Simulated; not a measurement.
Values are calculated unless marked as measured or tabulated.
Polarisability of the lawrencium ion Lr+, [Rn] 5f14 7s2, at imaginary frequency. Code: a radial shooting solver on a logarithmic mesh with Libxc functionals. Model: scalar-relativistic Kohn-Sham, exchange-only LDA, spin-unpolarised, spherical densities, finite nucleus; Fermi nuclear charge, rms radius 5.95 fm (estimated from 0.836 A^(1/3) + 0.57 fm). Response by self-consistent Sternheimer equations with the Hartree and adiabatic exchange-only LDA kernel, the relativistic mass of each level held fixed and spin-orbit coupling left out.

w (hartree)  alpha1(iw) (bohr^3)  alpha2(iw) (bohr^5)
0.00266                    48.05                679.2
0.0143                     47.89                675.0
0.0360                     47.02                652.6
0.0697                     44.43                591.5
0.118                      39.10                486.6
0.186                      31.19                363.5
0.280                      22.59                252.4
0.413                      15.38                164.6
0.605                      10.24                100.8
0.892                      6.793                58.05
1.35                       4.413                31.35
2.12                       2.670                15.55
3.59                       1.396                6.660
6.94                      0.5518                2.169
17.5                      0.1244               0.4027

Static values: alpha1 = 48.06 bohr^3 (7.121 angstrom^3; uncoupled 85.44), alpha2 = 679.4 bohr^5, alpha3 = 7488 bohr^7. C6 = 494.5, C8 = 29640, triple-dipole C9 = 16310 atomic units. One-pole (London) frequency 4 C6 / (3 alpha1^2) = 0.286 hartree, against 0.393 for minus the highest occupied eigenvalue.

Time and hardware: the run behind this took 1.6 s (wall time) on one thread (processor not recorded).
